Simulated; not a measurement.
Cost and result up the ladder for the cluster Ge2C3 (5 atoms). The state is a singlet with charge 0. Geometry: PBE-D4/def2-SVP.

```xyz
5

Ge    2.793    0.873    1.007
Ge   -2.792   -0.897   -0.990
C    -1.173   -0.366   -0.434
C    -0.001    0.009   -0.006
C     1.172    0.380    0.423
```

The program on 4 threads of Arm Neoverse V2 on a shared host. Times are rough, and most runs start from the orbitals of an earlier one. PBE0-D4/def2-TZVPD serves as the yardstick here, not as an exact answer. Differences are given only for rows in sets of like size (and for xTB, whose basis is part of the method), since another set adds its own error. Binding counts from free atoms at the same level (Ge triplet, C triplet; other spins of the atoms weren't run), without zero-point energy or a counterpoise term.

The 6-31G sets use Cartesian d functions. B3LYP takes the VWN-RPA correlation. Correlated methods freeze 21 core orbitals; core or outer-core shells of Ge are correlated, in sets that lack core-valence functions. The structure comes from a short search, and lower isomers may exist.

Run but left out: HF/STO-3G, HF/6-31G (restricted singlet, unstable in another Hartree–Fock run and untested here).

Correlated methods converge slowly with the basis.

```
                          level  functions  binding energy per atom (eV)  difference from PBE0-D4/def2-TZVPD (eV)                  remarks
               PBE-D4/def2-TZVP        189                          4.87                                     0.29                        –
                 B3LYP-D4/6-31G         85                          4.48                                        –                        –
               PBE0-D4/def2-SVP        106                          4.65                                        –                        –
                PBE-D4/def2-SVP        106                          4.94                                        –                        –
            r2SCAN-D4/def2-TZVP        189                          4.61                                     0.02                        –
              PBE0-D4/def2-TZVP        189                          4.58                                     0.00                        –
           r2SCANh-D4/def2-TZVP        189                          4.51                                    -0.07                        –
BLYP-D4/def2-TZVP (with forces)        189                          4.70                                     0.12                        –
           r2SCAN-D4/def2-TZVPD        219                          4.61                                     0.03                        –
             CCSD(T)/def2-TZVPP        189                          4.32                                    -0.26  restricted SCF unstable
                  MP2/def2-TZVP        189                          4.62                                     0.04  restricted SCF unstable
              PBE-D4/def2-TZVPD        219                          4.87                                     0.29                        –
             PBE0-D4/def2-TZVPD        219                          4.58                                     0.00                        –
              RPA@PBE/def2-TZVP        189                          4.03                                    -0.55                        –
```

Problem. Estimate how long each takes.

Solution. PBE-D4/def2-SVP 0.65 s; B3LYP-D4/6-31G 0.9 s; PBE0-D4/def2-SVP 1.1 s; PBE-D4/def2-TZVP 1.4 s; BLYP-D4/def2-TZVP (with forces) 1.8 s; PBE-D4/def2-TZVPD 2.1 s; r2SCAN-D4/def2-TZVP 2.9 s; RPA@PBE/def2-TZVP 3 s; PBE0-D4/def2-TZVP 3 s; PBE0-D4/def2-TZVPD 3.3 s; MP2/def2-TZVP 3.3 s; r2SCANh-D4/def2-TZVP 3.6 s; r2SCAN-D4/def2-TZVPD 4.5 s; CCSD(T)/def2-TZVPP 60 s. On shared hardware such times vary by a factor of up to 3.
